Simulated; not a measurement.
Values are calculated unless marked as measured or tabulated.
Question: Fm V, configuration [Hg] 5f10 6p5 7p1 (not the ground configuration). Level of theory: Dirac Kohn-Sham, PBE, spin-unpolarised, spherical densities, point nucleus; open shells are shared between the two j in proportion to 2j + 1 (a radial shooting solver on a logarithmic mesh with Libxc functionals). Some entries of the table are withheld. Estimate them.

| orbital | occ. | eigenvalue (eV) | r(max) (bohr) | <r^2> (bohr^2) |
|---|---|---|---|---|
| 1s1/2 | 2 | (1) | 0.006885 | 0.0002039 |
| 2s1/2 | 2 | -27561.14 | 0.04243 | 0.002964 |
| 2p1/2 | 2 | -26629.14 | 0.02950 | 0.002003 |
| 2p3/2 | 4 | -20772.81 | 0.03955 | 0.003160 |
| 3s1/2 | 2 | -7176.058 | 0.1205 | 0.01928 |
| 3p1/2 | 2 | (2) | 0.1110 | 0.01718 |
| 3p3/2 | 4 | (3) | 0.1307 | 0.02321 |
| 3d3/2 | 4 | (4) | 0.09984 | 0.01723 |
| 3d5/2 | 6 | (5) | 0.1049 | 0.01880 |
| 4s1/2 | 2 | -1953.375 | 0.2672 | 0.08790 |
| 4p1/2 | 2 | -1760.231 | 0.2626 | 0.08685 |
| 4p3/2 | 4 | -1385.833 | 0.2998 | 0.1125 |
| 4d3/2 | 4 | -1088.150 | 0.2864 | (6) |
| 4d5/2 | 6 | -1021.829 | 0.2967 | (7) |
| 4f5/2 | 6 | -629.6039 | 0.2476 | 0.1061 |
| 4f7/2 | 8 | -611.1815 | 0.2520 | 0.1097 |
| 5s1/2 | 2 | -490.6050 | 0.5435 | 0.3589 |
| 5p1/2 | 2 | -411.2404 | 0.5549 | 0.3828 |
| 5p3/2 | 4 | -314.1018 | 0.6289 | 0.4959 |
| 5d3/2 | 4 | -199.5580 | 0.6651 | 0.5963 |
| 5d5/2 | 6 | -185.1296 | 0.6880 | 0.6416 |
| 6s1/2 | 2 | -110.9171 | 1.127 | 1.647 |
| 6p1/2 | 1.66667 | -86.1317 | 1.211 | 1.976 |
| 6p3/2 | 3.33333 | -68.7185 | 1.400 | 2.658 |
| 5f5/2 | 4.28571 | -58.6809 | 0.8058 | 1.186 |
| 5f7/2 | 5.71429 | -56.4376 | 0.8215 | 1.244 |
| 6d3/2 | 0 | -40.0675 | 1.736 | 4.472 |
| 6d5/2 | 0 | -38.4254 | 1.806 | 4.824 |
| 7s1/2 | 0 | -37.0559 | 2.491 | 7.846 |
| 7p1/2 | 0.333333 | -30.4131 | 2.809 | 9.951 |
| 7p3/2 | 0.666667 | -26.8811 | 3.191 | 12.45 |

Answer: 
(1) 1s1/2 eigenvalue (eV): -142622.9
(2) 3p1/2 eigenvalue (eV): -6755.946
(3) 3p3/2 eigenvalue (eV): -5376.947
(4) 3d3/2 eigenvalue (eV): -4741.504
(5) 3d5/2 eigenvalue (eV): -4477.134
(6) 4d3/2 <r^2> (bohr^2): 0.1096
(7) 4d5/2 <r^2> (bohr^2): 0.1173

Time and hardware: the run behind this needed 0.35 s of wall time on one thread (processor not recorded).
